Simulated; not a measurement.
Reactions of CH5NS2W, SMILES `[CH3][W]([NH2])(=[S])=[S]`.

Gas-phase electronic energies from the program, PBE0-D4/def2-TZVP geometries. CCSD(T)/CBS is the MP2 limit (def2-TZVPP, def2-QZVPP) plus CCSD(T) − MP2 in def2-TZVPP, frozen cores. This one scheme is used for every species. DFT in def2-TZVPP. B3LYP here is the variant with VWN-RPA as its local correlation; programs differ in this. def2 core potentials past Kr. For W outer-core shells are correlated without core-valence functions, which leaves a few kJ/mol of doubt a bond. One conformer a species, not always the lowest.

```csv
reaction,LDA (SPW92) (kJ/mol),B3LYP-D4 (kJ/mol),RPA@PBE/def2-TZVPP (kJ/mol)
`[CH3][W]([NH2])(=[S])=[S]` + `CNC` → `C[N](C)[W]([CH3])(=[S])=[S]` + NH₃,-21,-22,-30
`[CH3][W]([NH2])(=[S])=[S]` + H₂O → `[NH2][W]([OH])(=[S])=[S]` + CH₄,-110,-112,-99
`[CH3][W]([NH2])(=[S])=[S]` + HCl → `[NH2][W](=[S])(=[S])[Cl]` + CH₄,-139,-145,-132
`[CH3][W]([NH2])(=[S])=[S]` + HCl → `[CH3][W](=[S])(=[S])[Cl]` + NH₃,-37,-42,-37
`[CH3][W]([NH2])(=[S])=[S]` + H–F → `[CH3][W]([F])(=[S])=[S]` + NH₃,-34,-40,-33
`[CH3][W]([NH2])(=[S])=[S]` + CH₃OH → `C[O][W]([NH2])(=[S])=[S]` + CH₄,-124,-128,-115
`[CH3][W]([NH2])(=[S])=[S]` + NH₃ → `[NH2][W]([NH2])(=[S])=[S]` + CH₄,-84,-83,-74
`[CH3][W]([NH2])(=[S])=[S]` + H₂O → `[CH3][W]([OH])(=[S])=[S]` + NH₃,-18,-20,-16
```

**Question.** Give the CCSD(T)/CBS values in the same order. (Best estimate.)

**Answer.** The program gave: -29, -96, -136, -42, -28, -114, -74, -13 kJ/mol.

Largest T1 diagnostic: 0.022, for `[CH3][W]([F])(=[S])=[S]`.

Wall-clock times of runs on species here (2 to 16 atoms): PBE0-D4/def2-TZVPP single point (16 runs), 0.15 to 5.5 s each on 2 to 8 threads, plus one NVIDIA H100 GPU for one of the runs; PBE0-D4/def2-TZVP vibrational analysis (16 runs), 0.8 s to 3.5 min each on 2 to 8 threads, plus one NVIDIA H100 GPU for one of the runs. They ran on various AMD EPYC and Arm Neoverse processors (where recorded). Some hosts and some GPUs were shared, and the program was a development build.
